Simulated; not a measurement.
One geometry of Os(C5H4Me)(CO)2Ph (C14H12O2Os), several levels of theory.

```yaml
crystal:
  periodic: [false, false, false]
  atoms:
    - {symbol: C, position_ang: [1.128128, 1.458835, 1.995351]}
    - {symbol: C, position_ang: [2.409275, 2.220941, 2.164480]}
    - {symbol: C, position_ang: [-0.200183, 1.998170, 2.016874]}
    - {symbol: C, position_ang: [-1.146068, 0.904420, 1.924763]}
    - {symbol: C, position_ang: [-0.395110, -0.309556, 1.851119]}
    - {symbol: C, position_ang: [1.000501, 0.015708, 1.877246]}
    - {symbol: C, position_ang: [1.583040, 1.179287, -1.158113]}
    - {symbol: C, position_ang: [-0.937584, 2.047782, -1.158878]}
    - {symbol: C, position_ang: [-0.501148, -0.741516, -1.131936]}
    - {symbol: C, position_ang: [0.420609, -1.754209, -1.483068]}
    - {symbol: C, position_ang: [-0.003577, -2.959022, -2.069050]}
    - {symbol: C, position_ang: [-1.364526, -3.183889, -2.324773]}
    - {symbol: C, position_ang: [-2.294447, -2.188061, -1.989563]}
    - {symbol: C, position_ang: [-1.867015, -0.983785, -1.404884]}
    - {symbol: O, position_ang: [2.554332, 1.314439, -1.793811]}
    - {symbol: O, position_ang: [-1.610150, 2.747672, -1.808955]}
    - {symbol: Os, position_ang: [0.099719, 0.959441, -0.037869]}
    - {symbol: H, position_ang: [3.231632, 1.769877, 1.575548]}
    - {symbol: H, position_ang: [2.721050, 2.219414, 3.230467]}
    - {symbol: H, position_ang: [2.295832, 3.274663, 1.846702]}
    - {symbol: H, position_ang: [-0.452875, 3.061414, 2.113295]}
    - {symbol: H, position_ang: [-2.238959, 0.987821, 1.936788]}
    - {symbol: H, position_ang: [-0.815574, -1.316107, 1.737420]}
    - {symbol: H, position_ang: [1.829939, -0.701252, 1.857860]}
    - {symbol: H, position_ang: [1.496687, -1.607223, -1.300004]}
    - {symbol: H, position_ang: [0.742245, -3.726150, -2.332076]}
    - {symbol: H, position_ang: [-1.697319, -4.125704, -2.787275]}
    - {symbol: H, position_ang: [-3.366617, -2.343574, -2.188855]}
    - {symbol: H, position_ang: [-2.621838, -0.219859, -1.158782]}
basis:
  gaussian: {orbitals: def2-SVP, initial_orbitals: start.molden}
hamiltonian: {xc: pbe, dispersion: d4}
scf: {omitted_lower_state_checks: [starts]}
output: {orbitals: {seedname: orbitals}}
```

The file start.molden holds the orbitals of an earlier run on this structure, at another level or in another basis.

```sh
$ dft run in.yaml --threads 2 --pin off --events-out ev --progress --plain --max-ram 32768MiB --backend cuda --devices 0, --max-vram 18GiB
```

It prints (some lines left out):

```
Functional definition: PBE
3491 factors; their error is unknown
mean field evaluation 1: about -21242.3441 eV, gradient 2.6e1 eV
mean field evaluation 2: about -21243.1069 eV, gradient 8.7e-1 eV
mean field evaluation 4: about -21242.9244 eV, gradient 5.1e-1 eV
mean field evaluation 8: about -21242.9249 eV, gradient 1.0e-5 eV
mean field -21242.92493941 eV, -780.6630925515 hartree, gradient 1.0e-5 eV, S^2 0.000000; 0 other end points of the search recorded, 0 dependent functions left out
reference -21242.92499359 eV, -780.6630945428 hartree; 64, 64 occupied and 252, 252 virtual orbitals, 3491 factors
Total energy: -21244.07333224 eV, -780.7052952098 hartree
Checks for a lower state left out: starts
```

Hardware: 2 threads of AMD EPYC 7R13 on a shared host and a share (18 GiB) of an NVIDIA H100 80GB HBM3. Wall time 15 s, peak host memory 0.97 GiB.

The first input with `gaussian: {orbitals: def2-TZVP, fitting: {mean_field: def2-universal-jkfit}, initial_orbitals: start.molden}`, `hamiltonian: {xc: r2scan, dispersion: d4}` (abridged; 15 s):

```
Functional definition: r2SCAN
mean field -21276.45965041 eV, -781.8954704504 hartree, gradient 2.1e-5 eV, S^2 0.000000
Total energy: -21276.78805222 eV, -781.9075389940 hartree
Checks for a lower state left out: starts
```

As the first input, with `hamiltonian: {xc: pbe0, dispersion: d4}` (abridged; 14 s):

```
Functional definition: PBE0
mean field -21242.15852420 eV, -780.6349273121 hartree, gradient 2.0e-5 eV, S^2 0.000000
Total energy: -21243.15880128 eV, -780.6716868168 hartree
Checks for a lower state left out: starts
```

The first input with `gaussian: {orbitals: def2-TZVP, initial_orbitals: start.molden}`, `correlation: {method: mp2}` and without the key `hamiltonian` (abridged; 14 s):

```
Functional definition: HF
mean field -21143.76643264 eV, -777.0190846397 hartree, gradient 8.5e-6 eV, S^2 0.000000; unrestricted orbitals would lower it
16 core orbitals not correlated: weight in the atoms' cores, before any rotation towards them, 1.000 or more for the frozen orbitals, at most 0.000 for the correlated occupied ones
second order -87.68547720 eV of doubles, -0.00000000 eV of singles
Total energy: -21231.45190984 eV, -780.2414664915 hartree
Checks for a lower state left out: starts
```

First input, but with `gaussian: {orbitals: def2-TZVP, fitting: {mean_field: def2-universal-jkfit}, initial_orbitals: start.molden}`, `output: {forces: true, orbitals: {seedname: orbitals}}` (abridged; 14 s):

```
Functional definition: PBE
mean field -21263.84507370 eV, -781.4318933065 hartree, gradient 1.9e-5 eV, S^2 0.000000
Total energy: -21264.99348044 eV, -781.4740964758 hartree
Atom 0 force    -0.129183    -0.063776    -0.059040 eV/Å
Atom 1 force     0.172914     0.088509     0.013802 eV/Å
Atom 2 force     0.036796     0.051947    -0.037904 eV/Å
Atom 3 force    -0.040526    -0.024714    -0.044575 eV/Å
Atom 4 force    -0.044074    -0.045902    -0.062752 eV/Å
Atom 5 force     0.020752    -0.006741    -0.037658 eV/Å
Atom 6 force     0.189501     0.023341    -0.107267 eV/Å
Atom 7 force    -0.165494     0.161812    -0.141730 eV/Å
Atom 8 force    -0.081421    -0.250883    -0.107083 eV/Å
Atom 9 force    -0.056871    -0.022952    -0.024453 eV/Å
Atom 10 force    -0.026465     0.022923     0.006461 eV/Å
Atom 11 force     0.009491     0.040509     0.018389 eV/Å
Atom 12 force     0.042772     0.000054     0.003613 eV/Å
Atom 13 force     0.021103    -0.054685    -0.030675 eV/Å
Atom 14 force    -0.321580    -0.031830     0.184524 eV/Å
Atom 15 force     0.258359    -0.253127     0.220114 eV/Å
Atom 16 force     0.014549     0.062198     0.151655 eV/Å
Atom 17 force    -0.229139     0.121455     0.161353 eV/Å
Atom 18 force    -0.092657    -0.009953    -0.265454 eV/Å
Atom 19 force     0.022202    -0.274170     0.074743 eV/Å
Atom 20 force     0.076140    -0.331953    -0.045355 eV/Å
Atom 21 force     0.341896    -0.021796    -0.015070 eV/Å
Atom 22 force     0.138927     0.325783     0.019499 eV/Å
Atom 23 force    -0.253138     0.221082    -0.004945 eV/Å
Atom 24 force    -0.296666    -0.037694    -0.052821 eV/Å
Atom 25 force    -0.209867     0.213658     0.072365 eV/Å
Atom 26 force     0.093366     0.268034     0.131894 eV/Å
Atom 27 force     0.294248     0.041497     0.052351 eV/Å
Atom 28 force     0.214062    -0.212628    -0.073982 eV/Å
Dipole moment:     0.083693     0.009365     0.965001 e Å
Checks for a lower state left out: starts
```

Geometry: PBE-D4/def2-SVP.

In the def2 sets Os takes a core potential; there is no spin–orbit coupling. Correlated methods freeze 16 core orbitals; core or outer-core shells of Os are correlated, in sets that lack core-valence functions. Single mean-field runs in def2-TZVP are fitted with def2-universal-jkfit. The restricted singlet is unstable towards broken spin symmetry in Hartree–Fock (as tested in another run); at PBE-D4/def2-SVP, r2SCAN-D4/def2-TZVP, PBE0-D4/def2-SVP, PBE-D4/def2-TZVP this wasn't settled. At MP2/def2-TZVP the restricted singlet (for correlated methods, its reference) is unstable: a solution with broken spin symmetry lies lower.
